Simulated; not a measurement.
Kinetic energies: the exact non-interacting value of the Kohn-Sham orbitals and orbital-free approximations, as 100 (|E| - |E exact|)/|E exact|, negative where the magnitude is too small. Species: Al10+ [He] 2s1; Re2+ [Xe] 4f14 5d5; Ca2+ [Ar]; S9+ [He] 2s2 2p3. Method: non-relativistic Kohn-Sham, LDA (Slater exchange, Perdew-Wang correlation), spin-polarised, spherical densities, point nucleus; computed with a radial shooting solver on a logarithmic mesh with Libxc functionals. Every spin shell is full or empty, so the densities are truly spherical. Functionals are evaluated on that one density, not self-consistently.

| functional | Al10+ | Re2+ | Ca2+ | S9+ |
|---|---|---|---|---|
| exact (hartree) | 176.068 | 15773.9 | 674.012 | 349.795 |
| Thomas-Fermi | -9.94 | -4.75 | -6.95 | -8.27 |
| TF + vW/9 | +0.41 | -0.73 | -0.65 | -0.34 |
| TF + vW/5 | +8.68 | +2.49 | +4.38 | +6.01 |
| LC94 | +0.22 | -0.02 | +0.08 | +0.05 |
| revAPBEK | +0.98 | +0.15 | +0.50 | +0.64 |
| Perdew 92 | +0.43 | -0.72 | -0.64 | -0.32 |
| Thakkar | +0.40 | -0.80 | -0.22 | -0.03 |
| LKT | +54.89 | +16.27 | +27.90 | +38.59 |
| PG1 | +47.67 | +12.68 | +22.41 | +32.36 |
| DePristo-Kress | -0.14 | -0.23 | +0.02 | -0.46 |

Time and hardware: 4 timed runs behind this needed 0.08 to 0.31 s of wall time each, on one thread (processor not recorded).
